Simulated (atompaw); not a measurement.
## Scattering properties, PAW (atompaw) potential for gallium (Ga)

```json
{
 "Element": "gallium (Ga)",
 "Generator": "atompaw 4.2.0.5",
 "Type": "PAW",
 "Functional": "PBE",
 "Relativity": "scalar-relativistic",
 "Frozen core": "[Ne] 3s2",
 "Valence charge": "19",
 "Reference configuration": "3p6 3d10 4s2 4p1",
 "Partial waves": "4s (bound): rc 1.90 bohr; 4s channel at -0.2 Ry: rc 1.90 bohr; 3p (bound): rc 0.80 bohr; 4p (bound): rc 1.90 bohr; 3d (bound): rc 0.70 bohr; 3d channel at 1.75 Ry: rc 0.70 bohr",
 "Local potential": "troulliermartins scheme with l = 3 at 1 Ry, radius 1.25 bohr",
 "Core correction": "smooth core density matched at 1.30 bohr",
 "Augmentation charge": "sinc compensation charge, radius 1.65 bohr; PAW radius 1.90 bohr; waves and projectors: custom rrkj gramschmidtortho"
}
```

The phase is arctan(r·u′/u) with u = r·R(r), unwrapped; energies in Ry, scanned from -9 to 5 Ry. A pole is an energy at which the radial function vanishes at the test radius. The pseudo phase is shifted by a multiple of π to meet the all-electron one at the reference energy, and phase errors are pseudo minus all-electron; the curves can meet again beyond the range given. Levels narrower than the energy grid can be missing from the lists of poles.

```csv
channel,radius (bohr),reference energy (Ry),"poles, all-electron","poles, pseudo",unbroken range about the reference energy with phases within 0.05 rad,phase error 1 Ry above the reference energy (rad)
s,1.90,-0.66,3.41,3.40,the whole range,-0.000
p,1.90,-0.19,-7.22,"-7.22, 3.31",below 1.1,-0.034
d,1.90,-1.41,-1.20,-1.20,the whole range,+0.000
```

Note: ghost state, extra bound levels that the all-electron valence spectrum of the same l lacks: s at -126.3 eV. A true bound ghost makes a file unfit for plane-wave use.

Phases in the s channel:

| E (Ry) | all-electron | pseudo |
| --- | --- | --- |
| -9.00 | 1.380 | 1.384 |
| -8.52 | 1.373 | 1.373 |
| -8.04 | 1.365 | 1.365 |
| -7.56 | 1.357 | 1.356 |
| -7.08 | 1.347 | 1.347 |
| -6.60 | 1.336 | 1.336 |
| -6.12 | 1.324 | 1.323 |
| -5.64 | 1.309 | 1.309 |
| -5.16 | 1.292 | 1.292 |
| -4.68 | 1.272 | 1.272 |
| -4.20 | 1.246 | 1.246 |
| -3.72 | 1.214 | 1.214 |
| -3.24 | 1.172 | 1.172 |
| -2.76 | 1.114 | 1.114 |
| -2.28 | 1.028 | 1.028 |
| -1.80 | 0.893 | 0.893 |
| -1.32 | 0.655 | 0.654 |
| -0.84 | 0.216 | 0.216 |
| -0.36 | -0.406 | -0.406 |
| 0.12 | -0.885 | -0.885 |
| 0.60 | -1.149 | -1.149 |
| 1.08 | -1.299 | -1.299 |
| 1.56 | -1.393 | -1.393 |
| 2.04 | -1.457 | -1.457 |
| 2.52 | -1.505 | -1.506 |
| 3.00 | -1.543 | -1.544 |
| 3.48 | -1.575 | -1.576 |
| 3.96 | -1.603 | -1.604 |
| 4.44 | -1.628 | -1.630 |
| 4.92 | -1.653 | -1.656 |

The atompaw run behind this took 9.9 s of wall time on one thread (processor not recorded).
